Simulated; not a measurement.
Reactions of `C[CH]1[CH2][Al]1[CH3]`.

Isolated molecules relaxed with PBE0-D4/def2-TZVP; ΔE leaves out vibrations. CCSD(T)/CBS adds triple-zeta CCSD(T) − MP2 to the extrapolated MP2 energy (def2 sets, frozen cores). This one scheme is used for every species. Elements past krypton have def2 core potentials. For Hf, Se, Sn outer-core shells are correlated without core-valence functions, which leaves a few kJ/mol of doubt a bond. Scalar relativity is left out up to krypton. Each species was taken in one conformer, which may not be the lowest.

| reaction | MP2/CBS(def2) (eV) | HF/CBS(def2) (eV) | CCSD(T)/CBS(def2) (eV) |
| --- | --- | --- | --- |
| `C[CH]1[CH2][Al]1[CH3]` + `N=CF` → `C/N=C\F` + `C[CH]1[CH2][AlH]1` | 0.72 | 0.61 | 0.68 |
| `C[CH]1[CH2][Al]1[CH3]` + `C[NH][Hf]([Cl])([O]C)[N](C)C` → `C[O][Hf]([Cl])([N](C)C)[N](C)C` + `C[CH]1[CH2][AlH]1` | 0.71 | 0.74 | 0.70 |
| `C[CH]1[CH2][Al]1[CH3]` + `OC(F)[SeH]` → `C[Se]C(O)F` + `[CH3][Al]1[CH2][CH2]1` | 0.02 | 0.02 | 0.03 |
| `C[CH]1[CH2][Al]1[CH3]` + `C[O][Sn]([OH])([F])[F]` → `C[O][Sn]([F])([F])[O]C` + `[CH3][Al]1[CH2][CH2]1` | 0.67 | 0.46 | 0.60 |

Largest T1 diagnostic: 0.015, for `C[O][Sn]([OH])([F])[F]`.

Wall times of runs on species here: PBE0-D4/def2-TZVP vibrational analysis (7 runs), 18 s to 5.5 min each. They ran on 2 threads of various AMD EPYC and Arm Neoverse processors, plus one NVIDIA H100 GPU for 2 of the runs. Shared hosts and GPUs; development build.
